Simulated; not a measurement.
Input (CCSD(T)/def2-SVP):

Input:
```yaml
crystal:
  periodic: [false, false, false]
  atoms:
    - {symbol: Se, position_ang: [-2.02325987, -0.96109939, -0.25137356]}
    - {symbol: Se, position_ang: [0.08128135, -1.00791912, 0.42278854]}
    - {symbol: I, position_ang: [1.24579755, 1.26314396, -0.10996433]}
basis:
  gaussian:
    orbitals: def2-SVP
magnetization: {spin_polarized: true, initial_magnetization: 1}
correlation: {method: ccsd_t, electrons: outside_noble_gas}
```

Output:

```
Functional definition: HF
integrals: 0.16 GiB planned
949 factors; integrals over basis functions are off by at most 7.8e-4 eV
mean field: 0.79 GiB planned
mean field evaluation 1: about -138661.2198 eV, gradient 1.2e1 eV
mean field evaluation 2: about -138661.2666 eV, gradient 1.2e1 eV
mean field evaluation 4: about -138662.5634 eV, gradient 2.0e0 eV
mean field evaluation 8: about -138662.7601 eV, gradient 6.8e-1 eV
mean field evaluation 16: about -138662.8025 eV, gradient 1.8e-6 eV
mean field evaluation 32: about -138658.9710 eV, gradient 7.9e0 eV
mean field evaluation 64: about -138660.3118 eV, gradient 6.4e-1 eV
mean field evaluation 96: about -138662.7976 eV, gradient 1.8e-1 eV
mean field evaluation 128: about -138661.9827 eV, gradient 7.9e-2 eV
mean field evaluation 160: about -138660.0898 eV, gradient 2.3e-1 eV
mean field evaluation 192: about -138661.9822 eV, gradient 9.2e-4 eV
mean field evaluation 224: about -138660.2595 eV, gradient 1.5e-3 eV
mean field evaluation 256: about -138659.8735 eV, gradient 3.3e0 eV
mean field evaluation 288: about -138660.2984 eV, gradient 1.2e0 eV
mean field evaluation 320: about -138660.2704 eV, gradient 1.3e0 eV
mean field evaluation 352: about -138660.0794 eV, gradient 2.0e-3 eV
mean field evaluation 384: about -138660.0794 eV, gradient 2.7e-3 eV
mean field evaluation 416: about -138658.4786 eV, gradient 7.0e0 eV
mean field evaluation 448: about -138658.3288 eV, gradient 1.0e1 eV
mean field evaluation 480: about -138660.8963 eV, gradient 1.4e-1 eV
mean field evaluation 512: about -138660.4059 eV, gradient 7.5e-4 eV
mean field evaluation 544: about -138660.1632 eV, gradient 1.6e-3 eV
mean field evaluation 576: about -138660.3447 eV, gradient 3.2e0 eV
mean field evaluation 608: about -138660.9314 eV, gradient 4.6e0 eV
mean field evaluation 640: about -138660.2514 eV, gradient 6.3e-1 eV
mean field evaluation 672: about -138660.1771 eV, gradient 1.9e-2 eV
mean field evaluation 704: about -138659.6413 eV, gradient 6.9e0 eV
mean field evaluation 736: about -138660.2973 eV, gradient 5.7e-4 eV
mean field -138662.80254696 eV, -5095.7640045776 hartree, gradient 1.8e-6 eV, S^2 0.768823; 23 other end points of the search recorded, 0 dependent functions left out
determinant -138662.80254696 eV, -5095.7640045776 hartree, with singles and doubles -138672.22130999 eV, -5096.1101377346 hartree
determinant -138661.98223267 eV, -5095.7338585834 hartree, with singles and doubles -138671.10716412 eV, -5096.0691936291 hartree
determinant -138660.89752140 eV, -5095.6939961795 hartree, with singles and doubles -138669.85769411 eV, -5096.0232764530 hartree
determinant -138660.64374729 eV, -5095.6846701528 hartree, with singles and doubles -138670.14569682 eV, -5096.0338603574 hartree
determinant -138660.40594555 eV, -5095.6759311001 hartree, with singles and doubles -138669.35793821 eV, -5096.0049107625 hartree
determinant -138660.39519801 eV, -5095.6755361354 hartree, with singles and doubles -138669.29359414 eV, -5096.0025461615 hartree
determinant -138660.38284436 eV, -5095.6750821470 hartree, with singles and doubles -138670.35038504 eV, -5096.0413825110 hartree
determinant -138660.29731561 eV, -5095.6719390234 hartree, with singles and doubles -138669.29186035 eV, -5096.0024824458 hartree
determinant -138660.25945217 eV, -5095.6705475678 hartree, with singles and doubles -138669.51741541 eV, -5096.0107714416 hartree
determinant -138660.17707855 eV, -5095.6675203931 hartree, with singles and doubles -138669.12648855 eV, -5095.9964051444 hartree
determinant -138660.16322835 eV, -5095.6670114074 hartree, with singles and doubles -138669.63450544 eV, -5096.0150744209 hartree
determinant -138660.07812522 eV, -5095.6638839252 hartree, with singles and doubles -138669.54854478 eV, -5096.0119154249 hartree
determinant -138659.92738683 eV, -5095.6583443915 hartree, with singles and doubles -138669.48807533 eV, -5096.0096932135 hartree
37 core orbitals not correlated
reference -138662.80254696 eV, -5095.7640045776 hartree; 10, 9 occupied and 43, 44 virtual orbitals, 949 factors
second order -8.51894755 eV of doubles, -0.00000000 eV of singles
coupled cluster: 0.25 GiB planned
cycle   1  -9.41906719 eV  change   -3.0e-4 eV  update   3.3e-3
cycle   2  -9.42117893 eV  change   -2.1e-3 eV  update   2.3e-3
cycle   3  -9.42073116 eV  change    4.5e-4 eV  update   1.3e-3
cycle   4  -9.42206812 eV  change   -1.3e-3 eV  update   7.0e-4
cycle   5  -9.42286306 eV  change   -7.9e-4 eV  update   2.1e-4
cycle   6  -9.42306037 eV  change   -2.0e-4 eV  update   9.0e-5
cycle   7  -9.42302995 eV  change    3.0e-5 eV  update   3.9e-5
cycle   8  -9.42301814 eV  change    1.2e-5 eV  update   1.5e-5
coupled cluster: 0.25 GiB planned
perturbative correction -0.37025601 eV, -0.0136066573 hartree
Total energy: -138672.59582111 eV, -5096.1239007644 hartree
```

It need not be the lowest isomer of its formula.
